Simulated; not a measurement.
Q: Method: scalar-relativistic Kohn-Sham, LB94 model potential, spin-polarised, spherical densities, finite nucleus; open shells are filled with parallel spins first (spin-orbit coupling, left out, can overturn this in heavy ions); Fermi nuclear charge, rms radius of each element as measured or else 0.836 A^(1/3) + 0.57 fm; computed with a radial shooting solver on a logarithmic mesh with Libxc functionals. Response by self-consistent Sternheimer equations with the Hartree and adiabatic LDA kernel, the relativistic mass of each level held fixed and spin-orbit coupling left out. For heavy and open-shell atoms this level of theory can miss by tens of per cent. Estimate the static dipole polarisabilities of Pd3+ ([Kr] 4d7) and Ra3+ ([Hg] 6p5) and the C6 coefficients of the three pairs.

A: alpha = 4.403 and 10.40 bohr^3; C6 = 20.28 (Pd3+-Pd3+), 39.88 (Pd3+-Ra3+), 80.44 (Ra3+-Ra3+) hartree bohr^6.

Of two timed runs behind this, the shorter took 1.4 s of wall time and the longer 2.6 s, on one thread (processor not recorded).
